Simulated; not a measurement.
At, configuration [Xe] 4f14 5d9.5 6s1.5 6p6 (fractional occupations, a model configuration).

All-electron calculation, scalar-relativistic Kohn-Sham, PBE, spin-polarised, spherical densities, point nucleus; open shells are filled with parallel spins first (spin-orbit coupling, left out, can overturn this in heavy ions). Program: a radial shooting solver on a logarithmic mesh with Libxc functionals.

Energy parts (Ry):
total: -45734.1317
kinetic: 52286.7142
electron-nucleus: -114612.4901
Hartree: 17413.4776
exchange-correlation: -821.8334

Orbitals (lengths in bohr, moments of r in powers of bohr):
\begin{tabular}{lrrr}
orbital & occ. & eigenvalue (Ry) & <r^4> \\ \hline
1s up & 1 & -7052.126 & 2.946e-07 \\
1s down & 1 & -7052.124 & 2.946e-07 \\
2s up & 1 & -1278.719 & 0.00004188 \\
2s down & 1 & -1278.714 & 0.00004188 \\
2p up & 3 & -1087.178 & 0.00003570 \\
2p down & 3 & -1087.173 & 0.00003570 \\
3s up & 1 & -312.2271 & 0.001493 \\
3s down & 1 & -312.2240 & 0.001493 \\
3p up & 3 & -257.9072 & 0.001698 \\
3p down & 3 & -257.9039 & 0.001698 \\
3d up & 5 & -205.1537 & 0.001304 \\
3d down & 5 & -205.1491 & 0.001304 \\
4s up & 1 & -73.77467 & 0.03179 \\
4s down & 1 & -73.76843 & 0.03179 \\
4p up & 3 & -55.99160 & 0.04308 \\
4p down & 3 & -55.98554 & 0.04307 \\
4d up & 5 & -36.22576 & 0.05653 \\
4d down & 5 & -36.21872 & 0.05650 \\
4f up & 7 & -14.60227 & 0.08074 \\
4f down & 7 & -14.59407 & 0.08058 \\
5s up & 1 & -14.00361 & 0.6840 \\
5s down & 1 & -13.97419 & 0.6826 \\
5p up & 3 & -8.86748 & 1.171 \\
5p down & 3 & -8.83298 & 1.168 \\
5d up & 5 & -3.15732 & 3.222 \\
5d down & 4.5 & -3.11632 & 3.221 \\
6s up & 1 & -1.54670 & 25.54 \\
6s down & 0.5 & -1.50850 & 26.21 \\
6p up & 3 & -0.56024 & 88.96 \\
6p down & 3 & -0.53695 & 94.31 \\
\end{tabular}

The highest occupied level is 6p down at -7.306 eV. Spin moment in Bohr magnetons: 1. Summed over all electrons, <r^2> = 77.77 bohr^2, which gives a Langevin (diamagnetic) susceptibility term of -61.6 x 10^-6 cm^3/mol. The density falls to 0.001 e/bohr^3 at r = 4.64 bohr.

Run time: the calculation behind this took 0.27 s on one thread (processor not recorded).
